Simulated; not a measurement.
Zr I, configuration [Kr] 4d2 5s2 (the NIST ground configuration).

Calculated with a radial shooting solver on a logarithmic mesh with Libxc functionals: scalar-relativistic Kohn-Sham, BLYP, spin-unpolarised, spherical densities, finite nucleus; Fermi nuclear charge, rms radius 4.2694 fm.

Energy parts (hartree):
part                       energy
total                 -3599.00034
kinetic                3700.64525
electron-nucleus      -8665.29068
Hartree                1480.04545
exchange-correlation   -114.40036

Orbitals (lengths in bohr, moments of r in powers of bohr; r(max) is where P^2 peaks; r(90%) holds 90 % of the orbital's charge):
orbital  occ.  eigenvalue (hartree)      <r^4>   <1/r>  r(90%)   r(max)
1s          2             -655.1712  8.870e-06   41.26  0.0664  0.02414
2s          2             -90.77464   0.001674   9.249   0.251   0.1370
2p          6             -80.96060   0.001201   9.014   0.231   0.1094
3s          2             -14.85917    0.09069   3.139   0.679   0.4082
3p          6             -11.66296     0.1021   2.980   0.700   0.4022
3d         10              -6.41377     0.1219   2.740   0.728   0.3472
4s          2              -1.99525      4.251   1.118    1.77    1.076
4p          6              -1.18448      7.509  0.9780    2.04    1.178
4d          2              -0.12588      103.7  0.5954    3.83    1.605
5s          2              -0.15802      413.8  0.3439    5.57    3.123

The highest occupied level is 4d at -3.425 eV. The density falls to 0.001 e/bohr^3 at r = 5.08 bohr. For comparison, the ionisation energy in NIST's Atomic Spectra Database is 6.634 eV (measured). In exact Kohn-Sham theory the highest level is minus the ionisation energy, but local and semilocal functionals leave it too shallow, through self-interaction and a potential that decays too fast; potentials with the right tail come closer. The electron density at the nucleus is 7.614e+04 e/bohr^3 (large components only).

Beside tabulated values, note that spin-unpolarised runs miss the spin-polarisation part of the exchange energy of open shells.

The run behind this needed 0.1 s on one thread (processor not recorded).
